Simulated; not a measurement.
A series at Si: from `C[Si](C)(C)N`, ligands are replaced one by one, each step taking up NH₃ and setting free CH₄; n counts the steps. PBE0-D4/def2-TZVP geometries. Each molecule was computed in one conformer, which needn't be the lowest.

CBS adds triple-zeta CCSD(T) − MP2 to the MP2 limit, frozen cores; atoms without spin–orbit coupling. 

| n | molecule | atomization energy, CCSD(T)/CBS (kJ/mol) |
| --- | --- | --- |
| 0 | `C[Si](C)(C)N` | ? |
| 1 | `C[Si](C)(N)N` | 5563.1 |
| 2 | `C[Si](N)(N)N` | 5124.4 |
| 3 | `N[Si](N)(N)N` | 4680.0 |

**Question.** By hand: fit a straight line y = ȳ + b (n − n̄) to the 3 given rows and predict n = 0.

**Answer.** n̄ = 2.000, ȳ = 5122.50; Σ(n − n̄)(y − ȳ) = -883.10, Σ(n − n̄)² = 2.000, so b = -441.55 kJ/mol a step. Prediction: 5122.50 + (-441.55) × (-2.000) = 6005.6 kJ/mol.

**Question.** By hand: compare with the computed value, 6004.6 kJ/mol, and give the steps along the whole series.

**Answer.** The line misses by -1.0 kJ/mol (computed minus predicted). Steps: -441.5, -438.7, -444.4 kJ/mol.

The steps differ by at most 5.7 kJ/mol, 1.3 % of a mean step, so the ligands' effects nearly add and a line is close. The miss is 0.1 % of the series' range. The energies themselves are unsure by some kJ/mol a bond, though much of that is common to the series.

Wall-clock times of runs on species here (13 to 16 atoms): PBE0-D4/def2-TZVP relaxation (4 runs), 17 to 29 s each; PBE0-D4/def2-TZVP vibrational analysis (4 runs), 2.2 to 3.1 min each. They ran on 4 to 8 threads of various Arm Neoverse and Intel Xeon processors. The hosts were shared, so the times are rough. The program was a development build.
